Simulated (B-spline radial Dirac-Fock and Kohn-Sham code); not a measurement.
Electron momentum distribution of U²¹⁺: Compton profiles

System: U²¹⁺, configuration [Xe] 4f14 5d3.

Method: the impulse approximation on relativistic Hartree-Fock (Dirac-Fock) wave functions, averaged over the configuration. Computed with a B-spline atomic structure program. pz is in atomic units of momentum; subshell profiles are per electron, for a selection of subshells; open shells are spread over both j values by their weights.

```
 pz   J total   J 2p3/2   J 3d5/2   J 5d5/2
  0     4.398    0.0152    0.0252     0.126
0.3     4.386    0.0152    0.0252     0.126
0.4     4.376    0.0152    0.0252     0.126
0.5     4.363    0.0152    0.0252     0.126
0.6     4.348    0.0152    0.0252     0.126
0.8     4.307    0.0152    0.0252     0.126
  1     4.254    0.0152    0.0252     0.125
1.2     4.187    0.0152    0.0252     0.125
1.4     4.108    0.0152    0.0252     0.124
1.6     4.016    0.0152    0.0252     0.123
1.8     3.913    0.0152    0.0252     0.120
  2     3.800    0.0152    0.0252     0.117
2.5     3.493    0.0152    0.0252     0.104
  3     3.182    0.0152    0.0252    0.0845
  4     2.668    0.0152    0.0251    0.0424
  5     2.317    0.0152    0.0251    0.0166
  7     1.758    0.0151    0.0248   0.00755
 10     1.072    0.0149    0.0232   0.00471
 15    0.5361    0.0138    0.0174  0.000688
 20    0.3065    0.0120    0.0105  0.000535
 30    0.1233   0.00751   0.00281  0.000238
 40   0.05948   0.00399  0.000683  6.26e-05
 60   0.01962  0.000972  5.16e-05  4.70e-06
100  0.004638  7.59e-05  1.01e-06    < 1e-6
```

J(0) = 4.398. The 5p3/2 subshell gives the largest part, 14 %.

Mean momentum ⟨p⟩ by subshell (a.u.): 1s1/2 111, 2s1/2 39.6, 2p1/2 51.3, 2p3/2 41.3, 3s1/2 19.6, 3p1/2 23.3, 3p3/2 20.4, 3d3/2 24.5, 3d5/2 23.5, 4s1/2 10.5, 4p1/2 11.8, 4p3/2 10.6, 4d3/2 11.9, 4d5/2 11.6, 4f5/2 12.7, 4f7/2 12.5, 5s1/2 5.59, 5p1/2 6.07, 5p3/2 5.59, 5d3/2 5.95, 5d5/2 5.82.
